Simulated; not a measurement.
The gradient vanishes at this geometry of [SnH2(NH2)]+ (point group Cs).

```xyz
6

Sn     0.4109     0.7606     0.0000
H      2.1289     0.6716     0.0000
H     -0.4124     2.2545     0.0000
N     -0.8244    -0.8277     0.0000
H     -0.6515    -1.4295    -0.8182
H     -0.6515    -1.4295     0.8182
```
Charge +1, spin multiplicity 1.

### Question
Minimum or saddle, according to PBE/def2-TZVP with def2 ECPs, restricted?

### Answer
First-order saddle, 605i cm⁻¹. Vibrational wavenumbers (cm⁻¹): 605i, 419, 494, 565, 632, 708, 846, 1502, 1851, 1940, 3340, 3419. The lowest imaginary mode moves mainly H6, H5, H2, H3. Stepping along it and relaxing lowers the energy by 18.0 kcal/mol: the bonds are kept, in a shape that is trigonal planar (that point against this one: N–Sn 1.95 against 2.01 Å; sorted bond angles differing by up to 12°; H–N–Sn–H torsions 0/180° against 58/122°), and the point group is then C2v (minimum).
